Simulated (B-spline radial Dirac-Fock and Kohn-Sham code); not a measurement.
# Binding energies of Am⁶⁹⁺

System: the Am⁶⁹⁺ ion, 1s2 2s2 2p6 3s2 3p6 3d8; nuclear rms radius 5.9048 fm (A = 243).

Input file task.json (cfg lists n, l and occupation; rrms is the nuclear radius in fm):

```json
{"items": [{
  "Z": 95,
  "q": 69,
  "cfg": [[1, 0, 2], [2, 0, 2], [2, 1, 6], [3, 0, 2], [3, 1, 6], [3, 2, 8]],
  "A": 243,
  "rrms": 5.9048,
  "do": ["binding"]
}]}
```

Command: `python xray_run.py task.json out`

These are calculated numbers from a B-spline atomic structure program; the model is Dirac-Fock energy differences between relaxed states, corrected for Breit and QED terms. No correlation. Energies are counted from the vacuum level.

All terms are in eV, carry their sign (relaxation lowers the binding energy) and add up to the binding energy; ⟨r⟩ is the mean radius of the orbital in the initial state.

```csv
subshell,−ε (Koopmans),relaxation,Gaunt,retardation,QED,binding energy,⟨r⟩ (bohr)
1s,130847.6,-55.98,-590.77,56.51,-288.02,129969.4,0.013
2s,28802.6,-18.49,-74.55,5.82,-49.25,28666.2,0.054
2p1/2,27979.1,-23.29,-123.74,11.07,-4.96,27838.2,0.043
2p3/2,23443.3,-18.01,-77.15,18.48,-6.92,23359.7,0.054
3s,10643.3,-2.79,-17.65,1.61,-12.40,10612.0,0.136
3p1/2,10286.2,-3.54,-28.28,2.36,-1.80,10254.9,0.128
3p3/2,9151.8,-2.51,-17.69,4.49,-2.20,9133.9,0.144
3d,8507.8,-3.50,-11.19,1.66,0.21,8495.0,0.129
```

For the deepest level, K (1s), the Breit terms make up -0.411 % of the binding energy, QED -0.222 % and orbital relaxation -0.043 %.

Spin-orbit splittings: 2p 4478.5 eV, 3p 1121.0 eV.

Going to the tabulated ground configuration of the next ion removes an electron from M4,5 (3d), computed at 8495.0 eV. NIST lists 8390 ± 50 eV as the ionisation energy of this species (theoretical), -105.03 eV from the computed value. Where a p, d or f shell is open in either ion the computed value averages over both j values and all terms, while the table refers to the lowest levels; that difference holds spin-orbit splitting (largest in heavy or highly charged ions), term energies where several electrons share open shells, and correlation, and it can reach 10 % or more.
